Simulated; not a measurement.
Program: an electronic-structure code.

Input file:

```yaml
crystal:
  periodic: [false, false, false]
  atoms:
    - { symbol: H, position_ang: [0.690708, -1.135587, 0.583558] }
    - { symbol: Sb, position_ang: [0.776733, 0.404908, 1.339754] }
    - { symbol: O, position_ang: [-1.633732, -1.131879, -1.412629] }
    - { symbol: O, position_ang: [-1.483486, 0.12902, -1.063567] }
    - { symbol: H, position_ang: [1.57126, 1.087843, -0.027881] }
    - { symbol: H, position_ang: [2.294351, 0.022829, 2.070906] }
    - { symbol: H, position_ang: [-2.215833, 0.622964, -1.49014] }
magnetization:
  spin_polarized: true
  initial_magnetization: 1
basis:
  gaussian: { orbitals: def2-SVP }
hamiltonian:
  xc: b3lyp
  dispersion: d4
neb:
  order_check: false
  images: 7
  f_tol: 0.03
  max_iterations: 8
  max_displacement: 0.5
  optimiser: cg
  final_atoms:
    - { symbol: H, position_ang: [-0.71398543, -1.52474549, -0.37172684] }
    - { symbol: Sb, position_ang: [1.03025017, 0.31261187, 1.19184822] }
    - { symbol: O, position_ang: [-1.41201145, -1.30584268, -1.0161572] }
    - { symbol: O, position_ang: [-1.10604332, 0.07632153, -1.2846407] }
    - { symbol: H, position_ang: [1.75829647, 1.45092832, 0.12198863] }
    - { symbol: H, position_ang: [2.34837111, 0.48092146, 2.29956883] }
    - { symbol: H, position_ang: [-1.90487654, 0.509903, -0.94087994] }
  initial_path: idpp
```

Launched with:

```bash
$ dft run input.yaml --threads 2 --pin off --max-ram 3072MiB --backend cpu --events-out ev --progress --plain --runs-dir out
```

What does the program answer?

The program refused the input.

```
Error: YAML parse error: error: line 25 column 14: unknown variant `cg`, expected one of quadratic_models, fire, lbfgs
  --> <input>:25:14
   |
23 |   max_iterations: 8
24 |   max_displacement: 0.5
25 |   optimiser: cg
   |              ^ unknown variant `cg`, expected one of quadratic_models, fire, lbfgs
26 |   final_atoms:
27 |     - { symbol: H, position_ang: [-0.71398543, -1.52474549, -0.37172684] }
```

The B3LYP-D4/def2-SVP path search behind this (7 atoms in its input) lasted 0.02 s of wall time on 2 threads of Intel Xeon Platinum 8488C (Sapphire Rapids). The host was shared, and the program was a development build.
